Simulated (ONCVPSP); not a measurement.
## lanthanum (La): ONCV pseudisation with BLYP, scalar-relativistic reference atom.

La, optimised norm-conserving Vanderbilt (ONCV), made with ONCVPSP 4.0.1 (BLYP, scalar-relativistic). Core [Kr] 4d10, reference 5s2 5p6 5d1 6s2. Waves: 5s+6s: rc 2.30 bohr, ncon 5, nbas 10, qcut 6.5 1/bohr, 2 projectors; 5p: rc 2.40 bohr, ncon 5, nbas 7, qcut 5.5 1/bohr, 2 projectors, debl 3.7 Ha; 5d: rc 4.00 bohr, ncon 4, nbas 8, qcut 3.6 1/bohr, 2 projectors, debl 3.1 Ha; f scattering state at 0.2 Ha: rc 3.80 bohr, ncon 5, nbas 8, qcut 2.5 1/bohr, 2 projectors, debl 1.2 Ha. Local part: polynomial inside 1.60 bohr (lpopt 5, dvloc0 4 Ha). Core correction: Teter function, fcfact 1.75, rcfact 1.5.

Is a potential produced?

No. ONCVPSP 4.0.1 stopped with "test_data: must have ncon+3 <= nbas <= ncon+5, l= 1": the input breaks a rule of the program on the basis size: nbas must lie between ncon + 3 and ncon + 5.

Time and hardware: the ONCVPSP run behind this lasted 0.01 s of wall time on one thread (processor not recorded).
